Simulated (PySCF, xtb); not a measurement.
C2H8FNSi, SMILES N[C@@H]([SiH2]F)C. The values are those of a single conformer.

Harmonic wavenumbers (cm⁻¹) from GFN2-xTB (xtb 6.7.1) at its own minimum, in rising order: 58, 141, 207, 227, 281, 305, 401, 523, 576, 672, 719, 752, 809, 916, 971, 1018, 1034, 1137, 1200, 1302, 1311, 1409, 1494, 1508, 1568, 2311, 2364, 2764, 3002, 3039, 3046, 3369, 3415.

What does PBE-D3(BJ)/def2-SVP (PySCF 2.14.0) give at its own minimum? (Estimate from the structure and the level; the computed values follow.)

84, 128, 222, 263, 264, 332, 411, 571, 669, 713, 807, 820, 888, 907, 919, 977, 1016, 1107, 1173, 1284, 1296, 1341, 1408, 1429, 1576, 2164, 2187, 2832, 2955, 3033, 3061, 3387, 3479. Paired by order, the mean absolute difference is 47 cm⁻¹ and the zero-point energies are 62.7 and 62.5 kcal/mol.
